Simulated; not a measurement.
Basis sets compared for InEt2Br (C4H10BrIn). Charge 0, multiplicity 1. Geometry PBE0-D4/def2-SVP. The program on 2 threads of AMD EPYC 7R13 on a shared host and a share (18 GiB) of an NVIDIA H100 80GB HBM3; times are rough, and most runs start from earlier orbitals.

```xyz
16

In   -0.045    0.001   -0.004
C     0.813   -1.402   -1.415
C    -0.177   -2.417   -1.968
H     1.670   -1.888   -0.920
H     1.239   -0.778   -2.220
H     0.290   -3.053   -2.739
H    -0.561   -3.088   -1.183
H    -1.053   -1.930   -2.422
C     0.561    1.319    1.606
C    -0.412    2.455    1.883
H     1.573    1.689    1.370
H     0.674    0.663    2.488
H    -0.099    3.045    2.762
H    -0.485    3.152    1.033
H    -1.431    2.085    2.076
Br   -2.556    0.150   -0.347
```

In the def2 sets In takes a core potential; there is no spin–orbit coupling.

Binding counts from free atoms (In doublet, C triplet, H doublet, Br doublet) in the same basis, without a counterpoise term.

```json
{"level": "PBE-D4/def2-SVP", "functions": "164", "energy (Eh)": "-2921.7434", "HOMO (eV)": "-5.82", "LUMO (eV)": "-1.88", "binding per atom (eV)": "3.80", "wall time": "2.9 s"}
{"level": "PBE0-D4/def2-SVP", "functions": "164", "energy (Eh)": "-2921.8695", "HOMO (eV)": "-6.99", "LUMO (eV)": "-1.20", "binding per atom (eV)": "3.77", "wall time": "4.8 s"}
```

(1) Estimate the rows for PBE-D4/def2-TZVP, PBE0-D4/def2-TZVP.

Answers

(1) 
```json
{"level": "PBE-D4/def2-TZVP", "functions": "282", "energy (Eh)": "-2922.2407", "HOMO (eV)": "-5.94", "LUMO (eV)": "-1.99", "binding per atom (eV)": "3.78", "wall time": "1.7 s"}
{"level": "PBE0-D4/def2-TZVP", "functions": "282", "energy (Eh)": "-2922.3595", "HOMO (eV)": "-7.05", "LUMO (eV)": "-1.28", "binding per atom (eV)": "3.74", "wall time": "1.7 s"}
```
